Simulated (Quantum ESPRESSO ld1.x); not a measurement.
Values are calculated unless marked as measured or tabulated.
As2+, configuration [Ar] 3d9.5 4s2 4p1 4f0.5 (fractional occupations, a model configuration). Level of theory: scalar-relativistic Kohn-Sham, LDA (Slater exchange, VWN5 correlation), spin-polarised, spherical densities, point nucleus; open shells are filled with parallel spins first (ld1.x of Quantum ESPRESSO 7.5).

Normalised radial functions P(r) = r R(r), r in bohr:

r,4p down,5s down,4d down
0.002061,0.0006,0.0150,0.0000
0.003226,0.0015,0.0223,0.0000
0.00509,0.0034,0.0325,0.0000
0.008031,0.0077,0.0455,0.0001
0.01257,0.0172,0.0593,0.0002
0.01983,0.0372,0.0690,0.0008
0.03104,0.0744,0.0629,0.0026
0.04897,0.1353,0.0252,0.0085
0.07727,0.2043,-0.0483,0.0252
0.1209,0.2173,-0.1137,0.0640
0.1908,0.0720,-0.0759,0.1363
0.301,-0.2240,0.0958,0.2199
0.4712,-0.3638,0.1836,0.2349
0.7434,-0.0339,-0.0359,0.0975
1.164,0.5401,-0.3093,-0.1830
1.836,0.7773,-0.1298,-0.4945
2.896,0.4585,0.4182,-0.5887
4.533,0.1052,0.5345,-0.3650
7.153,0.0061,0.1860,-0.0938
11.29,0.0000,0.0127,-0.0057
17.66,0.0000,0.0001,0.0000

4p down (empty): eigenvalue -26.214 eV, 2 radial nodes at r = 0.216, 0.764 bohr, <r> = 2.03 bohr, 90 % of the charge inside 3.02 bohr. 5s down (empty): eigenvalue -12.269 eV, 4 radial nodes at r = 0.0585, 0.239, 0.707, 2.06 bohr, <r> = 4.22 bohr, 90 % of the charge inside 6.05 bohr. 4d down (empty): eigenvalue -11.925 eV, 1 radial node at r = 0.888 bohr, <r> = 3.16 bohr, 90 % of the charge inside 4.84 bohr.

Cost: the calculation behind this took 2 s on one thread (processor not recorded).
